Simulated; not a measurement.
Input file:

```yaml
crystal:
  periodic: [false, false, false]
  atoms:
    - { symbol: "N", position_ang: [2.15, -0.659, -0.5787] }
    - { symbol: C, position_ang: [1.3234, -1.5429, -0.1564] }
    - { symbol: Al, position_ang: [-0.5419, -1.1509, 0.4537] }
    - { symbol: Al, position_ang: [-1.93914, -3.0364, 1.19158] }
    - { symbol: O, position_ang: [-1.3408, -4.71479, 1.29088] }
    - { symbol: H, position_ang: [1.7945, 0.3845, -0.6328] }
    - { symbol: H, position_ang: [1.7077, -2.5623, -0.1219] }
    - { symbol: H, position_ang: [-1.0509, 0.30741, 0.36466] }
    - { symbol: H, position_ang: [-3.50849, -2.69598, 1.67721] }
    - { symbol: H, position_ang: [-0.95821, -4.80391, 2.15591] }
basis:
  gaussian: { orbitals: def2-SVP }
hamiltonian:
  xc: cam_b3lyp
  dispersion: d4
relax:
  f_tol: 0.015
  max_steps: 40
```

Launched with:

```bash
$ dft run input.yaml --threads 2 --pin off --max-ram 3072MiB --backend cpu --events-out ev --progress --plain --runs-dir out
```

Hardware: 2 threads of Arm Neoverse N1, with other jobs on the host.

Roughly how long does this run take, and how much memory?

2.8 min, with a peak of 0.26 GiB, for 35 ionic steps.
